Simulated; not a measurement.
Reaction (substitution at a C–C bond): `BCCB` + `C[SiH2]N` → `BCN[SiH2]C` + `BC`

Calculated with an electronic-structure code (gas phase, PBE0-D4/def2-TZVP geometries, no zero-point term in ΔE). CCSD(T)/CBS is the MP2 limit (def2-TZVPP, def2-QZVPP) plus CCSD(T) − MP2 in def2-TZVPP, frozen cores. This one scheme is used for every species. DFT in def2-TZVPP. B3LYP here is the variant with VWN-RPA as its local correlation; programs differ in this. Each species was taken in one conformer, which may not be the lowest.

(1) Is it downhill or uphill in electronic energy at CCSD(T)/CBS, and by how much? (An estimate is asked.)

(2) What do these levels give: ωB97X-V, B2PLYP, PBE, B3LYP, HF/def2-TZVPP, MP2/def2-TZVPP, SCS-MP2/def2-TZVPP, CCSD/def2-TZVPP, HF/def2-QZVPP, MP2/def2-QZVPP, HF/CBS(def2), MP2/CBS(def2)? (An estimate is asked.)

Largest T1 diagnostic among the species: 0.011.

Answers

(1) The calculation gave: Uphill: ΔE = +43.4 kJ/mol.

(2) Computed: ωB97X-V 32.9, B2PLYP 32.8, PBE 52.3, B3LYP 23.1, HF/def2-TZVPP -14.7, MP2/def2-TZVPP 55.0, SCS-MP2/def2-TZVPP 38.1, CCSD/def2-TZVPP 32.6, HF/def2-QZVPP -14.3, MP2/def2-QZVPP 56.0, HF/CBS(def2) -14.2, MP2/CBS(def2) 56.5 kJ/mol.

From PBE to PBE0 (25 % exact exchange), in def2-TZVPP and without D4, ΔE moves by −4.0 kJ/mol. In def2-TZVPP, CCSD(T) changes the Hartree–Fock value by +56.6 kJ/mol (the triples alone add +9.3 kJ/mol) and MP2 changes it by +69.7 kJ/mol.

Wall-clock times of runs on species here (7 to 15 atoms): PBE0-D4/def2-TZVPP single point (4 runs), 1.3 to 3.9 s each; wB97X-V/def2-TZVPP single point (4 runs), 3.7 to 11 s each; MP2/def2-QZVPP single point (3 runs), 18 to 36 s each; CCSD(T)/def2-TZVPP single point (4 runs), 7 s to 18 min each. They ran on 2 to 4 threads of Arm Neoverse V1 (where recorded). Some hosts were shared, so the times are rough. The program was a development build.
